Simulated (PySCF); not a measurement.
This PySCF input asks for the NMR shieldings of `F[C](F)(F)[GeH2][CH]1CCC1`, C₅H₉F₃Ge; the geometry comes from PBE0-D3(BJ)/def2-SVP.

```python
import basis_set_exchange as bse
import numpy as np
from pyscf import gto, dft
from pyscf.prop import nmr

atoms = """
F    -3.000032   -1.225094   -0.606937
C    -2.691376   -0.084229    0.031095
F    -3.797762    0.671631    0.048153
F    -2.417514   -0.411339    1.306033
Ge   -1.140578    0.825987   -0.839781
C     0.338586   -0.444960   -0.882043
C     1.716950    0.188451   -1.199530
C     2.031799    0.180997    0.308534
C     0.887427   -0.828531    0.516225
H    -1.603695    1.242912   -2.244996
H    -0.819525    2.065963    0.012716
H     0.029610   -1.283116   -1.526403
H     2.355643   -0.512683   -1.758626
H     1.745774    1.158108   -1.722619
H     1.809019    1.152481    0.776032
H     3.043254   -0.121675    0.616621
H     1.250545   -1.867984    0.524080
H     0.233736   -0.694493    1.391418
"""
names = dict.fromkeys(["F", "C", "Ge", "H"], "pcSseg-1")
basis = {el: gto.basis.parse(bse.get_basis(n, elements=[el], fmt="nwchem")) for el, n in names.items()}
mol = gto.M(atom=atoms, basis=basis, charge=0, verbose=0)
mf = dft.RKS(mol, xc="PBE0")
mf.grids.level = 2
mf.grids.alignment = dft.numint.BLKSIZE   # the property module wants whole blocks of grid points
mf.conv_tol = 1e-9
mf.kernel()

calc = nmr.RKS(mf)   # GIAO
C = mf.mo_coeff
Co = C[:, mf.mo_occ > 0]
resp = mf.gen_response(singlet=True, hermi=2)
def vind(x):   # induced exchange potential for any number of trial vectors
    d = np.einsum("pi,xij,qj->xpq", C, 2 * x.reshape(-1, C.shape[1], Co.shape[1]), Co, optimize=True)
    return np.einsum("xpq,pi,qj->xij", resp(d - d.transpose(0, 2, 1)), C, Co, optimize=True).ravel()
mo1, _ = nmr.rhf.solve_mo1(calc, with_cphf=vind)
sigma = calc.kernel(mo1)
for i, s in enumerate(sigma):   # ppm
    print("%2d %-2s %9.2f" % (i, mol.atom_pure_symbol(i), np.trace(s) / 3))
```

Q: What does it print?

A: 
```
 0 F     242.64
 1 C      47.51
 2 F     239.01
 3 F     243.30
 4 Ge   1476.19
 5 C     164.71
 6 C     158.99
 7 C     162.16
 8 C     158.60
 9 H      27.08
10 H      26.85
11 H      29.20
12 H      28.75
13 H      29.62
14 H      29.03
15 H      29.41
16 H      28.72
17 H      29.18
```

These numbers come from an equivalent density-fitted implementation of the same equations, which agrees with the script to about 0.01 ppm for H and up to a few tenths of a ppm for heavy atoms, so last digits may differ.

Q: Turn these shieldings into chemical shifts. References, each an isolated molecule treated in the same way: $^{19}$F (σref 177.25) against CFCl3; TMS for $^{13}$C (σref 184.41), $^{1}$H (σref 31.27); $^{73}$Ge (σref 1330.28) against GeMe4.

A: Averaging equivalent atoms: F 0/2/3: -64.4; C 1: 136.9; C 6/8: 25.6; C 7: 22.2; C 5: 19.7; Ge 4: -146; H 9/10: 4.30; H 12/16: 2.53; H 14: 2.24; H 11: 2.07; H 13/17: 1.86; H 15: 1.86 ppm. Unscaled 19F shifts against computed CFCl3 carry errors that often reach 10 to 50 ppm.

Relativistic effects, spin–orbit coupling among them, are left out; they matter for Ge and for the light atoms bonded to it.

Size and cost of the density-fitted run: 222 basis functions, 60 s wall time on 1 thread of an Arm Neoverse V1, shared host; peak memory 1 GiB.
